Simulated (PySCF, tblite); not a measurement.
Isomers of C5H8F3OP. Computed with GFN2-xTB (tblite): harmonic, unscaled wavenumbers at the GFN2-xTB geometry, gas phase. Errors from tens to a few hundred cm⁻¹ against measured bands are possible. Modes of hydrogen on phosphorus can be 10 to 20 % off. One conformer each.

Electronic energies: PBE0/pcSseg-1 single points on the GFN2-xTB geometries (PySCF, gas phase).

| SMILES | electronic energy, lowest = 0 (kJ/mol) |
| --- | --- |
| C[P@](=O)(C1CC1)C(F)(F)F | 17.4 |
| CC[C@@H]1[C@H](C(F)(F)F)[P@H]1=O | 65.4 |
| FC(F)(F)P1CCOCC1 | 37.5 |
| CC[P@](C)(=O)C(F)=C(F)F | 89.2 |
| C[C@H]1C[P@](=O)(C(F)(F)F)C1 | 0.0 |
| C=CC[P@](C)(=O)C(F)(F)F | 18.8 |

**Question.** How do GFN2-xTB zero-point energies change the relative energies?

**Answer.** 
```csv
SMILES,ZPE (kJ/mol),of it from modes above 1550 cm⁻¹,electronic (kJ/mol),"with ZPE, lowest = 0 (kJ/mol)",lowest mode (cm⁻¹),rings
C[C@H]1C[P@](=O)(C(F)(F)F)C1,334.3,144.1,0.0,0.0,23,1
C[P@](=O)(C1CC1)C(F)(F)F,328.9,146.3,17.4,12.1,37,1
C=CC[P@](C)(=O)C(F)(F)F,323.3,155.3,18.8,7.8,34,0
FC(F)(F)P1CCOCC1,336.5,140.5,37.5,39.7,37,1
CC[C@@H]1[C@H](C(F)(F)F)[P@H]1=O,330.7,140.7,65.4,61.9,46,1
CC[P@](C)(=O)C(F)=C(F)F,326.9,154.5,89.2,81.8,32,0
```

The zero-point energies span 13.2 kJ/mol, from `C=CC[P@](C)(=O)C(F)(F)F` to `FC(F)(F)P1CCOCC1`. The lowest isomer stays, but the order above it changes.

**Question.** And how do the electronic energies of GFN2-xTB itself compare?

**Answer.** `C[C@H]1C[P@](=O)(C(F)(F)F)C1` 0.0; `C[P@](=O)(C1CC1)C(F)(F)F` 17.4; `C=CC[P@](C)(=O)C(F)(F)F` 47.4; `FC(F)(F)P1CCOCC1` 96.3; `CC[C@@H]1[C@H](C(F)(F)F)[P@H]1=O` 73.5; `CC[P@](C)(=O)C(F)=C(F)F` 65.4 kJ/mol, lowest = 0. Against the energies above, taken from the same isomer `C[C@H]1C[P@](=O)(C(F)(F)F)C1`, the largest difference is 58.8 kJ/mol.

**Question.** What do entropy and thermal enthalpy add at 298.15 K and 1 bar (rigid rotor, harmonic oscillator, one conformer each)?

**Answer.** 
```csv
SMILES,point group,symmetry number,S (J/(mol K)),H − H(0) (kJ/mol),ZPE + H − H(0) − TS (kJ/mol)
C[P@](=O)(C1CC1)C(F)(F)F,C1,1,453.9,33.35,226.9
C=CC[P@](C)(=O)C(F)(F)F,C1,1,471.2,35.26,218.0
FC(F)(F)P1CCOCC1,Cs,1,417.0,29.11,241.3
CC[C@@H]1[C@H](C(F)(F)F)[P@H]1=O,C1,1,431.1,31.18,233.4
CC[P@](C)(=O)C(F)=C(F)F,C1,1,467.3,35.54,223.1
```

Not tabulated: `C[C@H]1C[P@](=O)(C(F)(F)F)C1` (lowest mode only 23 cm⁻¹).

Wall times with 18 atoms in the input, where recorded: PBE0/pcSseg-1 NMR shielding in PySCF (6 runs), 40 s to 2.5 min each. They ran on one thread of Arm Neoverse V1 (where recorded). The times give a sense of scale. Some hosts were shared, so the times are rough.
